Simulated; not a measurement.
Calculated with an electronic-structure code (gas phase, PBE0-D4/def2-TZVP geometries, no zero-point term in ΔE). CCSD(T)/CBS is the MP2 limit (def2-TZVPP, def2-QZVPP) plus CCSD(T) − MP2 in def2-TZVPP, frozen cores. This one scheme is used for every species. DFT in def2-TZVPP. B3LYP here is the variant with VWN-RPA as its local correlation; programs differ in this. def2 core potentials past Kr. For Te outer-core shells are correlated without core-valence functions, which leaves a few kJ/mol of doubt a bond. One conformer a species, not always the lowest.

Reaction (formal exchange of groups at a Te–C bond): `C#C[TeH]` + `CCCF` → `CCC[TeH]` + `C#CF`

`C#C[TeH]`:

Cartesian coordinates in Å:
```
C 0.089 0.803 -1.126
C 0.219 0.020 -0.220
Te 0.571 -1.335 1.234
H -0.038 1.500 -1.923
H -0.841 -0.988 2.035
```

`CCCF`:

```xyz
11

C    -1.153    0.149   -0.554
C     0.330   -0.172   -0.498
C     0.929    0.028    0.870
F     0.337   -0.828    1.787
H    -1.712   -0.477    0.143
H    -1.556   -0.018   -1.555
H    -1.340    1.193   -0.289
H     0.509   -1.207   -0.809
H     0.886    0.464   -1.196
H     0.768    1.051    1.229
H     2.003   -0.183    0.872
```

`CCC[TeH]`:

Z-matrix (Å, degrees):
```
C
C 1 1.521
H 1 1.092 2 111.2
H 1 1.093 2 111.1 3 -120.1
H 1 1.093 2 111.1 3 120.0
C 2 1.516 1 111.8 3 180.0
H 2 1.095 1 109.6 3 58.2
H 2 1.095 1 109.6 3 -58.2
Te 6 2.156 2 110.2 1 179.9
H 6 1.090 2 111.3 1 60.8
H 6 1.090 2 111.3 1 -61.1
H 9 1.658 6 93.9 2 179.7
```

`C#CF`:

Cartesian coordinates in Å:
```
C 0.031 0.071 -0.643
C -0.026 -0.060 0.541
F -0.088 -0.200 1.801
H 0.082 0.189 -1.698
```

| level | ΔE (kJ/mol) | difference from CCSD(T)/CBS |
| --- | --- | --- |
| PBE-D4 | 62.4 | -11.1 |
| r2SCAN-D4 | 70.8 | -2.7 |
| PBE0-D4 | 64.9 | -8.6 |
| B3LYP-D4 | 70.7 | -2.8 |
| ωB97X-V | 73.2 | -0.3 |
| ωB97M-V | 72.2 | -1.3 |
| B2PLYP | 76.2 | 2.7 |
| PBE | 65.2 | -8.3 |
| r2SCAN | 71.6 | -1.9 |
| PBE0 | 67.5 | -6.0 |
| B3LYP | 75.3 | 1.8 |
| HF/def2-TZVPP | 86.3 | 12.8 |
| MP2/def2-TZVPP | 73.4 | -0.1 |
| SCS-MP2/def2-TZVPP | 77.7 | 4.2 |
| CCSD/def2-TZVPP | 76.3 | 2.8 |
| CCSD(T)/def2-TZVPP | 75.0 | 1.5 |
| HF/def2-QZVPP | 86.2 | 12.7 |
| MP2/def2-QZVPP | 72.5 | -1.0 |
| SCS-MP2/def2-QZVPP | 76.8 | 3.3 |
| HF/CBS(def2) | 86.2 | 12.7 |
| MP2/CBS(def2) | 71.9 | -1.6 |
| CCSD/CBS(def2) | 74.9 | 1.4 |
| CCSD(T)/CBS | 73.5 | 0 |

Largest T1 diagnostic among the species: 0.013.

In def2-TZVPP, CCSD(T) changes the Hartree–Fock value by −11.3 kJ/mol (the triples alone add −1.4 kJ/mol) and MP2 changes it by −12.9 kJ/mol. The D4 term adds −4.6 kJ/mol with B3LYP and −2.6 kJ/mol with PBE0; it sums over pairs of atoms, weighted by their polarisabilities, and B3LYP, whose exchange is more repulsive, gets the larger term.

CCSD(T)/CBS has its own doubt, a few kJ/mol and more with outer-core shells, so smaller differences from it don't rank the levels.

Wall times of runs on species here (4 to 12 atoms): PBE-D4/def2-TZVPP single point (4 runs), 1.2 to 2.6 s each on 2 to 4 threads; B3LYP-D4/def2-TZVPP single point (4 runs), 1.8 to 4.7 s each on 2 to 4 threads; wB97X-V/def2-TZVPP single point (4 runs), 3.9 to 8 s each on 2 to 4 threads; PBE0-D4/def2-TZVP relaxation (4 runs), 7 to 21 s each on 2 to 4 threads; CCSD(T)/def2-QZVPP single point, 16 s on one NVIDIA H100 GPU, with 2 threads; PBE0-D4/def2-TZVP vibrational analysis (3 runs), 20 to 71 s each on 2 to 4 threads. They ran on various AMD EPYC, Arm Neoverse and Intel Xeon processors. The hosts and some GPUs were shared, and the program was a development build.
